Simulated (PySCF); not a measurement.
Al(H)3(PH3) (AlH6P), SMILES P.[AlH3] (of its parts, which are bonded in the computed structure), neutral, multiplicity 1.

Geometry optimised at PBE-D3(BJ)/def2-TZVP.

Vertical ionisation energy (IE) and electron affinity (EA) in eV. Rows of orbital energies are one-electron estimates. Where ΔSCF, EOM or ADC give a negative EA the extra electron is unbound and the value depends on the basis.

```csv
level,IE,EA
"−ε(HOMO), −ε(LUMO), HF/def2-TZVPD (PySCF)",___,___
ADC(2)/aug-cc-pVDZ (PySCF),10.28,-0.29
```

Question: What belongs in the gaps? (An estimate is asked for; the answer gives what the named calculation found.)

Answer: 
- −ε(HOMO), −ε(LUMO), HF/def2-TZVPD (PySCF), IE: 10.92
- −ε(HOMO), −ε(LUMO), HF/def2-TZVPD (PySCF), EA: -1.48

Question: Beyond the first one, list the lowest photoelectron lines from ADC(2)/aug-cc-pVDZ in PySCF with their pole strengths (two spins summed). (An estimate is asked for; the answer gives what the named calculation found.)

Answer: 11.02 eV (1.83), 14.59 eV (1.80), 14.85 eV (1.83), 14.85 eV (1.83).
